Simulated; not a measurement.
Ru+, 43 electrons, occupied as [Ar] 3d10 4s2 4p5 4d8 (not the ground configuration). All-electron calculation, Dirac Kohn-Sham, PBE, spin-unpolarised, spherical densities, finite nucleus; open shells fill j = l - 1/2 first; Fermi nuclear charge, rms radius 4.4809 fm. Program: a radial shooting solver on a logarithmic mesh with Libxc functionals.

Spin-orbit splittings of the eigenvalues, e(l+1/2) - e(l-1/2), with zeta = 2 splitting/(2l+1) and mean radii in bohr:

| shell | occ. | splitting (eV) | zeta (eV) | <r> j=l-1/2 | <r> j=l+1/2 |
|---|---|---|---|---|---|
| 2p | 6 | 131.0 | 87.30 | 0.1236 | 0.1284 |
| 3p | 6 | 22.22 | 14.81 | 0.3956 | 0.4062 |
| 3d | 10 | 4.329 | 1.732 | 0.3820 | 0.3855 |
| 4p | 5 | 3.417 | 2.278 | 1.102 | 1.133 |
| 4d | 8 | 0.3491 | 0.1396 | 1.591 | 1.611 |
| 5p | 0 | 0.2165 | 0.1443 | 3.839 | 3.940 |

Timing: the calculation behind this took 0.18 s (wall time) on one thread (processor not recorded).
